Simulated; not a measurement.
Consider the substitution at a C–C bond: `CC#CCCC` + `C[Se][SiH](O)F` → `CO[SiH](F)[Se]C` + `CC#CCC`.

Computed with an electronic-structure code on PBE0-D4/def2-TZVP structures; ΔE is electronic, products minus reactants. CBS: MP2 limit from def2 TZ/QZ plus the TZ coupled-cluster correction, frozen cores. DFT in def2-TZVPP. B3LYP here is the variant with VWN-RPA as its local correlation; programs differ in this. For Se outer-core shells are correlated without core-valence functions, which leaves a few kJ/mol of doubt a bond. Scalar relativity is left out up to krypton. Each species was taken in one conformer, which may not be the lowest.

```csv
level,ΔE (kcal/mol),difference from CCSD(T)/CBS
PBE-D4,13.9,-0.9
r2SCAN-D4,14.1,-0.7
PBE0-D4,14.3,-0.5
B3LYP-D4,12.7,-2.1
ωB97X-V,13.6,-1.2
ωB97M-V,14.3,-0.5
B2PLYP,13.5,-1.3
PBE,13.7,-1.1
r2SCAN,14.0,-0.8
PBE0,14.1,-0.7
B3LYP,12.4,-2.4
HF/def2-TZVPP,11.4,-3.4
MP2/def2-TZVPP,15.8,1.0
SCS-MP2/def2-TZVPP,14.4,-0.4
CCSD/def2-TZVPP,14.2,-0.6
CCSD(T)/def2-TZVPP,14.4,-0.4
HF/def2-QZVPP,11.3,-3.5
MP2/def2-QZVPP,16.0,1.2
SCS-MP2/def2-QZVPP,14.6,-0.2
HF/CBS(def2),11.2,-3.6
MP2/CBS(def2),16.2,1.4
CCSD/CBS(def2),14.5,-0.3
CCSD(T)/CBS,14.8,0
```

Largest T1 diagnostic among the species: 0.011.

In def2-TZVPP, CCSD(T) changes the Hartree–Fock value by +3.0 kcal/mol (the triples alone add +0.2 kcal/mol) and MP2 changes it by +4.4 kcal/mol.

CCSD(T)/CBS has its own doubt, a few kJ/mol and more with outer-core shells, so smaller differences from it don't rank the levels.

Wall times of runs on species here (10 to 16 atoms): PBE-D4/def2-TZVPP single point (4 runs), 2.1 to 4.6 s each on 2 to 4 threads, plus one NVIDIA H100 GPU for 2 of the runs; PBE0-D4/def2-TZVP vibrational analysis (2 runs), 1.9 to 2.7 min each on 2 to 4 threads, plus one NVIDIA H100 GPU for one of the runs. They ran on various AMD EPYC, Arm Neoverse and Intel Xeon processors. The hosts and some GPUs were shared, so the times are rough. The program was a development build.
